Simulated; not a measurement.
All-electron atom: Sg in [Rn] 5f14 6d4 7s2 (the NIST ground configuration). All-electron calculation, Dirac Kohn-Sham, PBE, spin-unpolarised, spherical densities, finite nucleus; open shells fill j = l - 1/2 first; Fermi nuclear charge, rms radius 5.97 fm (estimated from 0.836 A^(1/3) + 0.57 fm). Program: a radial shooting solver on a logarithmic mesh with Libxc functionals.

Spin-orbit splittings of the eigenvalues, e(l+1/2) - e(l-1/2), with zeta = 2 splitting/(2l+1) and mean radii in bohr:

\begin{tabular}{lrrrrr}
shell & occ. & splitting (eV) & zeta (eV) & <r> j=l-1/2 & <r> j=l+1/2 \\ \hline
2p & 6 & 7971 & 5314 & 0.03523 & 0.04757 \\
3p & 6 & 1903 & 1268 & 0.1093 & 0.1313 \\
3d & 10 & 346.9 & 138.7 & 0.1122 & 0.1184 \\
4p & 6 & 529.8 & 353.2 & 0.2488 & 0.2898 \\
4d & 10 & 90.30 & 36.12 & 0.2820 & 0.2933 \\
4f & 14 & 25.91 & 7.403 & 0.2738 & 0.2791 \\
5p & 6 & 144.4 & 96.23 & 0.5181 & 0.6018 \\
5d & 10 & 20.98 & 8.391 & 0.6470 & 0.6740 \\
5f & 14 & 3.694 & 1.055 & 0.8540 & 0.8785 \\
6p & 6 & 24.91 & 16.61 & 1.185 & 1.451 \\
6d & 4 & 1.306 & 0.5222 & 2.287 & 2.552 \\
\end{tabular}

Run time: the calculation behind this took 0.2 s (wall time) on one thread (processor not recorded).
